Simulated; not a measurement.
Values are calculated unless marked as measured or tabulated.
All-electron atom: Sg V in [Hg] 5f14 6p5 6d2 7s1 (not the ground configuration).

Code: a radial shooting solver on a logarithmic mesh with Libxc functionals. Model: Dirac Kohn-Sham, LDA (Slater exchange, Perdew-Wang correlation), spin-unpolarised, spherical densities, point nucleus; open shells fill j = l - 1/2 first.

Energy parts (eV):
part                       energy
total                 -1110330.36
kinetic                1518185.28
electron-nucleus      -3010346.06
Hartree                 398394.01
exchange-correlation    -16563.60

Orbitals (lengths in bohr, moments of r in powers of bohr; r(max) is where P^2 peaks; r(90%) holds 90 % of the orbital's charge):
orbital  occ.  eigenvalue (eV)    r(max)  r(90%)      <r>
1s1/2       2        -165866.4  0.006030  0.0205  0.01082
2s1/2       2        -32859.36   0.03830  0.0715  0.04453
2p1/2       2        -31795.24   0.02594  0.0610  0.03521
2p3/2       4        -23807.33   0.03694  0.0775  0.04758
3s1/2       2        -8687.650    0.1095   0.174   0.1173
3p1/2       2        -8211.065    0.1004   0.167   0.1092
3p3/2       4        -6303.354    0.1219   0.197   0.1313
3d3/2       4        -5606.056   0.09254   0.175   0.1122
3d5/2       6        -5259.421   0.09794   0.183   0.1184
4s1/2       2        -2427.949    0.2426   0.362   0.2523
4p1/2       2        -2206.310    0.2376   0.361   0.2488
4p3/2       4        -1674.818    0.2776   0.418   0.2900
4d3/2       4        -1341.861    0.2637   0.417   0.2822
4d5/2       6        -1251.637    0.2743   0.432   0.2935
4f5/2       6        -812.8320    0.2261   0.419   0.2739
4f7/2       8        -786.9351    0.2306   0.426   0.2792
5s1/2       2        -623.6856    0.4875   0.712   0.5051
5p1/2       2        -529.3430    0.4951   0.735   0.5173
5p3/2       4        -383.5680    0.5727   0.854   0.6018
5d3/2       4        -249.8697    0.5984   0.936   0.6468
5d5/2       6        -228.7894    0.6216   0.976   0.6740
6s1/2       2        -135.6328    0.9962    1.52    1.073
6p1/2       2        -104.9426     1.062    1.66    1.166
6p3/2       3         -78.4283     1.263    1.99    1.397
5f5/2       6         -76.4578    0.6976    1.30   0.8448
5f7/2       8         -72.7020    0.7122    1.34   0.8669
6d3/2       2         -44.3488     1.555    2.62    1.796
6d5/2       0         -42.0575     1.631    2.74    1.880
7s1/2       1         -41.5393     2.222    3.34    2.385
7p1/2       0         -33.5323     2.492    3.77    2.680
7p3/2       0         -28.4471     2.907    4.31    3.080
6f5/2       0         -18.3191     2.904    4.84    3.312
6f7/2       0         -18.1502     2.947    4.89    3.353

The highest occupied level is 7s1/2 at -41.539 eV. The configuration is held as typed, so some empty levels lie below it. Summed over all electrons, <r^2> = 48.86 bohr^2, which gives a Langevin (diamagnetic) susceptibility term of -38.7 x 10^-6 cm^3/mol.

Cost: the calculation behind this took 0.24 s of wall time on one thread (processor not recorded).
